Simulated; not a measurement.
Reaction (cleavage of the Si–B bond): `CB[SiH2]S` + silanol → `[SiH3]O[SiH2]S` + `BC`

Computed with an electronic-structure code on PBE0-D4/def2-TZVP structures; ΔE is electronic, products minus reactants. CCSD(T)/CBS is the MP2 limit (def2-TZVPP, def2-QZVPP) plus CCSD(T) − MP2 in def2-TZVPP, frozen cores. This one scheme is used for every species. DFT in def2-TZVPP. One conformer a species, not always the lowest.

CCSD(T)/CBS gives -1.37 eV.

Another level gave -1.22 eV. Which?
A. revPBE/def2-TZVPP
B. SCS-MP2/def2-TZVPP
C. r2SCAN/def2-TZVPP
D. PBE0-D4/def2-TZVPP

D. PBE0-D4 -1.22, SCS-MP2/def2-TZVPP -1.48, revPBE -1.12, r2SCAN -1.32 eV.

What do rigid-rotor, harmonic-oscillator terms from PBE0-D4/def2-TZVP frequencies (298.15 K, 1 bar) make of the CCSD(T)/CBS value? (An estimate is asked.)

Computed: ΔZPE = -0.01 eV, ΔH = -1.39 eV, ΔS = 0 J/(mol·K), ΔG = -1.39 eV. Modes under 50 cm⁻¹ make the entropy rough.

Largest T1 diagnostic among the species: 0.011.

Leaving LDA and LC-ωPBE aside and taking each functional with its dispersion term where it has one, the values, not all of them listed here, spread over 0.37 eV, from BHLYP-D4 to PBE-D4. At CCSD(T), def2-SVP lies +0.08 eV from the extrapolated value and def2-TZVPP +0.00 eV. From PBE to PBE0 (25 % exact exchange), in def2-TZVPP and without D4, ΔE moves by −0.09 eV.

CCSD(T)/CBS has its own doubt, a few kJ/mol and more with outer-core shells, so smaller differences from it don't rank the levels.

Wall times of runs on species here (6 to 11 atoms): CCSD(T)/def2-SVP single point (4 runs), 0.4 to 3.6 s each; BHLYP-D4/def2-TZVPP single point (4 runs), 1 to 4.5 s each; MP2/def2-QZVPP single point (3 runs), 4.3 to 26 s each; CCSD(T)/def2-TZVPP single point (4 runs), 5.5 s to 6 min each. They ran on 2 threads of Arm Neoverse V2 or Intel Xeon Platinum 8559C (where recorded). Some hosts were shared with other jobs. The program was a development build.
